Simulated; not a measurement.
The iridium ion Ir+, configuration [Xe] 4f14 5d5 6s1 6p2 (not the ground configuration). All-electron calculation, Dirac Kohn-Sham, BLYP, spin-unpolarised, spherical densities, finite nucleus; open shells fill j = l - 1/2 first; Fermi nuclear charge, rms radius 5.4032 fm. Program: a radial shooting solver on a logarithmic mesh with Libxc functionals.

Unscreened Slater integrals over Kohn-Sham orbitals (hartree). Large and small components are both included. Empty in this configuration: 6p3/2.

\begin{tabular}{lr}
integral & value \\ \hline
F0(6p1/2,6p1/2) & 0.29297 \\
F0(6p1/2,6s1/2) & 0.31919 \\
G1(6p1/2,6s1/2) & 0.20855 \\
F0(6p1/2,5d5/2) & 0.35595 \\
G3(6p1/2,5d5/2) & 0.053591 \\
F0(6p1/2,5d3/2) & 0.35767 \\
G1(6p1/2,5d3/2) & 0.063352 \\
F0(6p1/2,6p3/2) & 0.27888 \\
G2(6p1/2,6p3/2) & 0.14749 \\
F0(6s1/2,6s1/2) & 0.35649 \\
F0(6s1/2,5d5/2) & 0.41643 \\
G2(6s1/2,5d5/2) & 0.10536 \\
F0(6s1/2,5d3/2) & 0.41928 \\
G2(6s1/2,5d3/2) & 0.097992 \\
F0(6s1/2,6p3/2) & 0.30017 \\
G1(6s1/2,6p3/2) & 0.17531 \\
F0(5d5/2,5d5/2) & 0.57134 \\
F2(5d5/2,5d5/2) & 0.29642 \\
F4(5d5/2,5d5/2) & 0.19613 \\
F0(5d5/2,5d3/2) & 0.58037 \\
F2(5d5/2,5d3/2) & 0.30105 \\
G2(5d5/2,5d3/2) & 0.30068 \\
G4(5d5/2,5d3/2) & 0.19908 \\
F0(5d5/2,6p3/2) & 0.32859 \\
F2(5d5/2,6p3/2) & 0.10597 \\
G1(5d5/2,6p3/2) & 0.047722 \\
G3(5d5/2,6p3/2) & 0.038780 \\
F0(5d3/2,5d3/2) & 0.58991 \\
F2(5d3/2,5d3/2) & 0.30639 \\
F0(5d3/2,6p3/2) & 0.32995 \\
F2(5d3/2,6p3/2) & 0.10280 \\
G1(5d3/2,6p3/2) & 0.042683 \\
G3(5d3/2,6p3/2) & 0.035597 \\
F0(6p3/2,6p3/2) & 0.26713 \\
F2(6p3/2,6p3/2) & 0.14451 \\
\end{tabular}

Run time: the run behind this took 0.28 s of wall time on one thread (processor not recorded).
